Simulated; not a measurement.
Candidate structures and what became of them. C2H6Cl2Si2. Multiplicity 1 throughout.

The numbers are results of PBE0/def2-TZVP, restricted, not measurements.

```json
[
 {"": "A", "start": "C[C@@H]1[SiH2][Si]1(Cl)Cl", "first stationary point": "minimum", "final structure": "same bonds", "point group": "C1", "ΔE (kcal/mol)": "1.1"},
 {"": "B", "start": "Cl[C]C[SiH2][SiH2]Cl", "first stationary point": "minimum", "final structure": "C=C(Cl)[SiH2][SiH2]Cl", "point group": "C1", "ΔE (kcal/mol)": "30.8"},
 {"": "C", "start": "C=[SiH]C[SiH](Cl)Cl", "first stationary point": "minimum", "final structure": "same bonds", "point group": "C1", "ΔE (kcal/mol)": "0.0"},
 {"": "D", "start": "[SiH3][SiH]1[C@H](Cl)[C@H]1Cl", "first stationary point": "minimum", "final structure": "same bonds", "point group": "C1", "ΔE (kcal/mol)": "74.6"},
 {"": "E", "start": "C[SiH2]C([SiH])(Cl)Cl", "first stationary point": "minimum", "final structure": "formed Cl–Si (bonds: 1 Cl–Si, 2 C–Cl, 3 C–H, 3 C–Si, 3 H–Si)", "point group": "C1", "ΔE (kcal/mol)": "77.2"},
 {"": "F", "start": "C/[Si](CCl)=[SiH]\\Cl", "first stationary point": "minimum", "final structure": "same bonds", "point group": "C1", "ΔE (kcal/mol)": "40.0"},
 {"": "G", "start": "Cl[SiH2][C@@H]1[SiH2][C@@H]1Cl", "first stationary point": "minimum", "final structure": "same bonds", "point group": "C1", "ΔE (kcal/mol)": "36.7"}
]
```

ΔE is the electronic energy of the final structure above the lowest one found. Bonds are judged by distance (1.2 times the sum of covalent radii, 1.32 for bridging hydrogen, 1.5 where pieces are held stiffly; atoms across a flat four-ring of two O, N, S or halogen bridges, and doubly bridged s-block atoms, are not joined). These are local relaxations, not a global search. Each isomer stands in the conformation that its start led to.
